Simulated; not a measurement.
Results of a calculation; reference values are marked as such.
Species: Lr3+. Configuration: [Rn] 5f13 7p1 (not the ground configuration).

Code: a radial shooting solver on a logarithmic mesh with Libxc functionals. Model: scalar-relativistic Kohn-Sham, BLYP, spin-polarised, spherical densities, point nucleus; open shells are filled with parallel spins first (spin-orbit coupling, left out, can overturn this in heavy ions).

Energy parts (Ry):
part                        energy
total                  -75096.7590
kinetic                 94106.0011
electron-nucleus      -195211.4466
Hartree                 27174.5672
exchange-correlation    -1165.8806

Orbitals (lengths in bohr, moments of r in powers of bohr; <r^-3> diverges for s and p1/2; r(90%) holds 90 % of the orbital's charge):
1s up: occ. 1; eigenvalue (Ry) -11348.11; <r^2> 0.0001855; <1/r> 154.8; r(90%) 0.0214
1s down: occ. 1; eigenvalue (Ry) -11348.11; <r^2> 0.0001855; <1/r> 154.8; r(90%) 0.0214
2s up: occ. 1; eigenvalue (Ry) -2222.516; <r^2> 0.002731; <1/r> 36.47; r(90%) 0.0751
2s down: occ. 1; eigenvalue (Ry) -2222.516; <r^2> 0.002731; <1/r> 36.47; r(90%) 0.0751
2p up: occ. 3; eigenvalue (Ry) -1754.090; <r^2> 0.002641; <r^-3> 78280; <1/r> 27.99; r(90%) 0.0761
2p down: occ. 3; eigenvalue (Ry) -1754.089; <r^2> 0.002641; <r^-3> 78280; <1/r> 27.99; r(90%) 0.0761
3s up: occ. 1; eigenvalue (Ry) -582.4272; <r^2> 0.01760; <1/r> 13.22; r(90%) 0.182
3s down: occ. 1; eigenvalue (Ry) -582.4142; <r^2> 0.01760; <1/r> 13.22; r(90%) 0.182
3p up: occ. 3; eigenvalue (Ry) -455.8346; <r^2> 0.02000; <r^-3> 19880; <1/r> 10.90; r(90%) 0.196
3p down: occ. 3; eigenvalue (Ry) -455.8205; <r^2> 0.02000; <r^-3> 19880; <1/r> 10.90; r(90%) 0.196
3d up: occ. 5; eigenvalue (Ry) -366.2960; <r^2> 0.01686; <r^-3> 1956; <1/r> 9.952; r(90%) 0.186
3d down: occ. 5; eigenvalue (Ry) -366.2846; <r^2> 0.01685; <r^-3> 1956; <1/r> 9.952; r(90%) 0.186
4s up: occ. 1; eigenvalue (Ry) -159.6586; <r^2> 0.07943; <1/r> 5.789; r(90%) 0.379
4s down: occ. 1; eigenvalue (Ry) -159.6498; <r^2> 0.07943; <1/r> 5.788; r(90%) 0.379
4p up: occ. 3; eigenvalue (Ry) -118.6035; <r^2> 0.09659; <r^-3> 5543; <1/r> 4.888; r(90%) 0.420
4p down: occ. 3; eigenvalue (Ry) -118.5962; <r^2> 0.09659; <r^-3> 5542; <1/r> 4.888; r(90%) 0.420
4d up: occ. 5; eigenvalue (Ry) -84.48073; <r^2> 0.1042; <r^-3> 507.6; <1/r> 4.401; r(90%) 0.444
4d down: occ. 5; eigenvalue (Ry) -84.47250; <r^2> 0.1042; <r^-3> 507.6; <1/r> 4.401; r(90%) 0.444
4f up: occ. 7; eigenvalue (Ry) -50.64748; <r^2> 0.09723; <r^-3> 117.9; <1/r> 4.060; r(90%) 0.443
4f down: occ. 7; eigenvalue (Ry) -50.63473; <r^2> 0.09722; <r^-3> 117.9; <1/r> 4.060; r(90%) 0.443
5s up: occ. 1; eigenvalue (Ry) -39.41663; <r^2> 0.3188; <1/r> 2.696; r(90%) 0.752
5s down: occ. 1; eigenvalue (Ry) -39.37918; <r^2> 0.3186; <1/r> 2.698; r(90%) 0.751
5p up: occ. 3; eigenvalue (Ry) -26.13918; <r^2> 0.4175; <r^-3> 1471; <1/r> 2.262; r(90%) 0.865
5p down: occ. 3; eigenvalue (Ry) -26.09261; <r^2> 0.4172; <r^-3> 1472; <1/r> 2.263; r(90%) 0.865
5d up: occ. 5; eigenvalue (Ry) -14.26508; <r^2> 0.5566; <r^-3> 114.4; <1/r> 1.907; r(90%) 1.01
5d down: occ. 5; eigenvalue (Ry) -14.21320; <r^2> 0.5564; <r^-3> 114.5; <1/r> 1.908; r(90%) 1.01
5f up: occ. 7; eigenvalue (Ry) -3.43207; <r^2> 1.087; <r^-3> 15.49; <1/r> 1.382; r(90%) 1.49
5f down: occ. 6; eigenvalue (Ry) -3.38197; <r^2> 1.093; <r^-3> 15.45; <1/r> 1.380; r(90%) 1.50
6s up: occ. 1; eigenvalue (Ry) -7.73614; <r^2> 1.487; <1/r> 1.158; r(90%) 1.64
6s down: occ. 1; eigenvalue (Ry) -7.69278; <r^2> 1.491; <1/r> 1.156; r(90%) 1.64
6p up: occ. 3; eigenvalue (Ry) -4.57185; <r^2> 2.358; <r^-3> 238.4; <1/r> 0.8923; r(90%) 2.08
6p down: occ. 3; eigenvalue (Ry) -4.54058; <r^2> 2.366; <r^-3> 236.8; <1/r> 0.8903; r(90%) 2.09
7p up: occ. 1; eigenvalue (Ry) -1.50752; <r^2> 13.11; <r^-3> 39.91; <1/r> 0.3649; r(90%) 4.84

The highest occupied level is 7p up at -20.511 eV. The density falls to 0.001 e/bohr^3 at r = 4.32 bohr. Summed over all electrons, <r^2> = 56.62 bohr^2, which gives a Langevin (diamagnetic) susceptibility term of -44.8 x 10^-6 cm^3/mol. Spin moment in Bohr magnetons: 2.

Run time: the run behind this took 0.53 s of wall time on one thread (processor not recorded).
